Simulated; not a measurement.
Isolated molecules relaxed with PBE0-D4/def2-TZVP; ΔE leaves out vibrations. CCSD(T)/CBS adds triple-zeta CCSD(T) − MP2 to the extrapolated MP2 energy (def2 sets, frozen cores). This one scheme is used for every species. Each species was taken in one conformer, which may not be the lowest.

Reaction (silylene formation by 1,1-elimination): `CO[SiH](F)SC` → `CO[Si]F` + CH₃SH

| level | ΔE (kcal/mol) |
| --- | --- |
| MP2/def2-TZVPP | 50.5 |
| MP2/CBS(def2) | 52.3 |

(1) What does CCSD(T)/CBS give? (An estimate is asked.)

Largest T1 diagnostic among the species: 0.014.

Results:

(1) The program gave: +48.3 kcal/mol. The listed levels differ from it by 2.2, 4.0 kcal/mol.

From PBE to PBE0 (25 % exact exchange), in def2-TZVPP and without D4, ΔE moves by +4.5 kcal/mol. The D4 term adds +4.6 kcal/mol with B3LYP and +2.5 kcal/mol with PBE0; it sums over pairs of atoms, weighted by their polarisabilities, and B3LYP, whose exchange is more repulsive, gets the larger term.

B3LYP here is the variant with VWN-RPA as its local correlation; programs differ in this.

CCSD(T)/CBS has its own doubt, a few kJ/mol and more with outer-core shells, so smaller differences from it don't rank the levels.

Wall-clock times of runs on species here: PBE0-D4/def2-TZVP vibrational analysis (2 runs), 7.5 to 46 s each. They ran on 2 to 4 threads of Intel Xeon 6975P-C (where recorded). Some shared hosts; development build.
